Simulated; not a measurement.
Input (PBE0/def2-SVP):

Input:
```yaml
crystal:
  periodic: [false, false, false]
  atoms:
    - {symbol: C, position_ang: [0.02903682, -0.01529440, 0.62041104]}
    - {symbol: I, position_ang: [1.00576688, 1.53984851, -0.04432792]}
    - {symbol: I, position_ang: [-1.00905407, -1.53811707, -0.02590729]}
basis:
  gaussian:
    orbitals: def2-SVP
hamiltonian:
  xc: {name: PBE0}
total_charge: 1
magnetization: {spin_polarized: true, initial_magnetization: 1}
```

Output:

```
Functional definition: PBE0
integrals: 0.02 GiB planned
812 factors; integrals over basis functions are off by at most 3.8e-4 eV
mean field: 0.40 GiB planned
mean field evaluation 1: about -17217.6063 eV, gradient 3.8e1 eV
mean field evaluation 2: about -17191.6587 eV, gradient 6.7e1 eV
mean field evaluation 4: about -17225.5684 eV, gradient 1.5e0 eV
mean field evaluation 8: about -17225.6480 eV, gradient 2.1e-1 eV
mean field evaluation 16: about -17225.6490 eV, gradient 1.3e-3 eV
mean field -17225.64897742 eV, -633.0309239558 hartree, gradient 8.7e-6 eV, S^2 0.762616; 1 other end points of the search recorded, 0 dependent functions left out
reference -17225.64899585 eV, -633.0309246331 hartree; 28, 27 occupied and 38, 39 virtual orbitals, 812 factors
Total energy: -17225.64899585 eV, -633.0309246331 hartree
```
